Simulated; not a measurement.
Question: Valence configurations of Cf I (all share [Rn]). Calculated with a radial shooting solver on a logarithmic mesh with Libxc functionals: scalar-relativistic Kohn-Sham, LDA (Slater exchange, Perdew-Wang correlation), spin-polarised, spherical densities, finite nucleus; open shells are filled with parallel spins first (spin-orbit coupling, left out, can overturn this in heavy ions); Fermi nuclear charge, rms radius 5.84 fm (estimated from 0.836 A^(1/3) + 0.57 fm). Order these by energy: 5f11 6d1; 5f10 6d1 7s1; 5f8 6d1 7s2 7p1; 5f9.5 6d0.5 7s2; 5f10 6d2; 5f9 6d1 7s2; 5f8 6d2 7s2; 5f7 6d2 7s2 7p1; 5f9 7s2 7p1; 5f10 7s2.

Answer: From the lowest, in eV above it: 5f10 7s2 0.000; 5f9.5 6d0.5 7s2 1.317; 5f10 6d1 7s1 2.569; 5f9 6d1 7s2 3.230; 5f9 7s2 7p1 4.707; 5f11 6d1 5.587; 5f10 6d2 5.830; 5f8 6d2 7s2 8.866; 5f8 6d1 7s2 7p1 11.364; 5f7 6d2 7s2 7p1 20.477. NIST lists [Rn] 5f10 7s2 as the ground configuration; this level of theory agrees among the configurations tried. The energies are those of spherical high-spin densities, not of single terms.

Run times: 10 timed runs behind this took 0.37 to 1.7 s of wall time each (median 0.39 s), on one thread (processor not recorded).
